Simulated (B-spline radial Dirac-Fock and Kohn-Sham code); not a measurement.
# Scattering functions of No⁶⁶⁺

System: the No⁶⁶⁺ ion in the configuration [Ar] 3d10 4s2 4p6.

Input of the calculation (task.json; shells as n, l, electrons):

```json
{"items": [{
  "Z": 102,
  "q": 66,
  "cfg": [[1, 0, 2], [2, 0, 2], [2, 1, 6], [3, 0, 2], [3, 1, 6], [3, 2, 10], [4, 0, 2], [4, 1, 6]],
  "A": 259,
  "rrms": 5.8989,
  "do": ["scatter"],
  "s": [0.0, 0.05, 0.1, 0.15, 0.2, 0.25, 0.3, 0.35, 0.4, 0.45, 0.5, 0.6, 0.7, 0.8, 0.9, 1.0, 1.1, 1.2, 1.4, 1.6, 1.8, 2.0, 2.5, 3.0, 3.5, 4.0, 5.0, 6.0],
  "pz": [0, 0.1, 0.14, 0.19, 0.27, 0.37, 0.51, 0.71, 0.99, 1.4, 1.9, 2.6, 3.7, 5.1, 7.1, 9.8, 14.0, 19.0, 26.0, 36.0, 51.0],
  "hv_scatter": [1000, 5000, 10000, 17479.3, 30000, 50000, 200000, 500000]
}]}
```

Command: `python xray_run.py task.json out`

These are calculated numbers from a radial B-spline solver; the model is Dirac-Fock densities. f₀ is the Fourier transform of the spherical electron density, S the Waller-Hartree incoherent function, and s = sin θ/λ. The electron scattering factor follows from the Mott-Bethe formula f_e = 0.023934 Å⁻¹·(Z − f₀)/s².

```csv
s (Å⁻¹),f₀,S,f_e (Å)
0,36.000,0.000,–
0.05,35.983,0.017,632.024
0.1,35.931,0.070,158.130
0.15,35.844,0.156,70.372
0.2,35.724,0.276,39.656
0.25,35.571,0.428,25.439
0.3,35.385,0.611,17.715
0.35,35.168,0.822,13.058
0.4,34.920,1.061,10.034
0.45,34.643,1.324,7.961
0.5,34.338,1.610,6.478
0.6,33.651,2.240,4.544
0.7,32.872,2.932,3.377
0.8,32.015,3.669,2.617
0.9,31.094,4.433,2.095
1,30.125,5.212,1.720
1.1,29.122,5.996,1.442
1.2,28.099,6.775,1.228
1.4,26.047,8.303,0.927
1.6,24.054,9.769,0.729
1.8,22.185,11.163,0.590
2,20.474,12.473,0.488
2.5,16.933,15.332,0.326
3,14.258,17.612,0.233
3.5,12.126,19.505,0.176
4,10.339,21.187,0.137
5,7.632,24.102,0.090
6,6.025,26.448,0.064
```

f₀ starts at the number of electrons, 36, and has fallen to half at s ≈ 2.35 Å⁻¹. The sum of ⟨r²⟩ over the electrons is 0.9415 bohr². For an ion f_e diverges as s goes to zero, because of the net charge.
